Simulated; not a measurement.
Values are calculated unless marked as measured or tabulated.
A nucleus of charge 85.5 with 83 electrons, configuration [Hg] 6p3.

Code: a radial shooting solver on a logarithmic mesh with Libxc functionals. Model: Dirac Kohn-Sham, PBE, spin-unpolarised, spherical densities, point nucleus; open shells are shared between the two j in proportion to 2j + 1.

Energy parts (Ry):
total: -46542.2342
kinetic: 55112.7138
electron-nucleus: -118415.0041
Hartree: 17598.5466
exchange-correlation: -838.4905

Orbitals (lengths in bohr, moments of r in powers of bohr; <r^-3> diverges for s and p1/2; r(max) is where P^2 peaks):
[
 {"orbital": "1s1/2", "occ.": "2", "eigenvalue (Ry)": "-7138.603", "<r^-3>": "-", "<r^2>": "0.0003198", "<r^4>": "2.862e-07", "r(max)": "0.009200"},
 {"orbital": "2s1/2", "occ.": "2", "eigenvalue (Ry)": "-1297.247", "<r^-3>": "-", "<r^2>": "0.004770", "<r^4>": "0.00004027", "r(max)": "0.05407"},
 {"orbital": "2p1/2", "occ.": "2", "eigenvalue (Ry)": "-1247.580", "<r^-3>": "-", "<r^2>": "0.003335", "<r^4>": "0.00002353", "r(max)": "0.03926"},
 {"orbital": "2p3/2", "occ.": "4", "eigenvalue (Ry)": "-1050.946", "<r^-3>": "27130", "<r^2>": "0.004511", "<r^4>": "0.00003995", "r(max)": "0.04739"},
 {"orbital": "3s1/2", "occ.": "2", "eigenvalue (Ry)": "-318.6703", "<r^-3>": "-", "<r^2>": "0.03087", "<r^4>": "0.001444", "r(max)": "0.1522"},
 {"orbital": "3p1/2", "occ.": "2", "eigenvalue (Ry)": "-296.2275", "<r^-3>": "-", "<r^2>": "0.02795", "<r^4>": "0.001243", "r(max)": "0.1415"},
 {"orbital": "3p3/2", "occ.": "4", "eigenvalue (Ry)": "-251.8244", "<r^-3>": "6520", "<r^2>": "0.03420", "<r^4>": "0.001832", "r(max)": "0.1579"},
 {"orbital": "3d3/2", "occ.": "4", "eigenvalue (Ry)": "-215.4788", "<r^-3>": "1150", "<r^2>": "0.02593", "<r^4>": "0.001185", "r(max)": "0.1222"},
 {"orbital": "3d5/2", "occ.": "6", "eigenvalue (Ry)": "-206.1661", "<r^-3>": "920.8", "<r^2>": "0.02761", "<r^4>": "0.001328", "r(max)": "0.1266"},
 {"orbital": "4s1/2", "occ.": "2", "eigenvalue (Ry)": "-76.91637", "<r^-3>": "-", "<r^2>": "0.1462", "<r^4>": "0.03074", "r(max)": "0.3409"},
 {"orbital": "4p1/2", "occ.": "2", "eigenvalue (Ry)": "-67.05819", "<r^-3>": "-", "<r^2>": "0.1474", "<r^4>": "0.03203", "r(max)": "0.3378"},
 {"orbital": "4p3/2", "occ.": "4", "eigenvalue (Ry)": "-55.93312", "<r^-3>": "1645", "<r^2>": "0.1772", "<r^4>": "0.04609", "r(max)": "0.3703"},
 {"orbital": "4d3/2", "occ.": "4", "eigenvalue (Ry)": "-40.00811", "<r^-3>": "266.7", "<r^2>": "0.1811", "<r^4>": "0.05126", "r(max)": "0.3600"},
 {"orbital": "4d5/2", "occ.": "6", "eigenvalue (Ry)": "-37.93529", "<r^-3>": "208.2", "<r^2>": "0.1911", "<r^4>": "0.05696", "r(max)": "0.3697"},
 {"orbital": "4f5/2", "occ.": "6", "eigenvalue (Ry)": "-17.16731", "<r^-3>": "48.08", "<r^2>": "0.1989", "<r^4>": "0.07428", "r(max)": "0.3220"},
 {"orbital": "4f7/2", "occ.": "8", "eigenvalue (Ry)": "-16.67016", "<r^-3>": "45.37", "<r^2>": "0.2045", "<r^4>": "0.07846", "r(max)": "0.3264"},
 {"orbital": "5s1/2", "occ.": "2", "eigenvalue (Ry)": "-16.04600", "<r^-3>": "-", "<r^2>": "0.6794", "<r^4>": "0.6560", "r(max)": "0.7287"},
 {"orbital": "5p1/2", "occ.": "2", "eigenvalue (Ry)": "-12.50279", "<r^-3>": "-", "<r^2>": "0.7614", "<r^4>": "0.8430", "r(max)": "0.7582"},
 {"orbital": "5p3/2", "occ.": "4", "eigenvalue (Ry)": "-10.20572", "<r^-3>": "336.2", "<r^2>": "0.9257", "<r^4>": "1.250", "r(max)": "0.8323"},
 {"orbital": "5d3/2", "occ.": "4", "eigenvalue (Ry)": "-5.15082", "<r^-3>": "40.54", "<r^2>": "1.320", "<r^4>": "2.756", "r(max)": "0.9344"},
 {"orbital": "5d5/2", "occ.": "6", "eigenvalue (Ry)": "-4.84238", "<r^-3>": "31.06", "<r^2>": "1.406", "<r^4>": "3.139", "r(max)": "0.9615"},
 {"orbital": "6s1/2", "occ.": "2", "eigenvalue (Ry)": "-3.21822", "<r^-3>": "-", "<r^2>": "3.740", "<r^4>": "20.22", "r(max)": "1.655"},
 {"orbital": "6p1/2", "occ.": "1", "eigenvalue (Ry)": "-2.33671", "<r^-3>": "-", "<r^2>": "4.905", "<r^4>": "35.60", "r(max)": "1.857"},
 {"orbital": "6p3/2", "occ.": "2", "eigenvalue (Ry)": "-2.02104", "<r^-3>": "45.65", "<r^2>": "6.026", "<r^4>": "53.44", "r(max)": "2.064"}
]

The highest occupied level is 6p3/2 at -27.498 eV. Summed over all electrons, <r^2> = 51.29 bohr^2, which gives a Langevin (diamagnetic) susceptibility term of -40.6 x 10^-6 cm^3/mol.

Timing: the calculation behind this took 0.2 s (wall time) on one thread (processor not recorded).
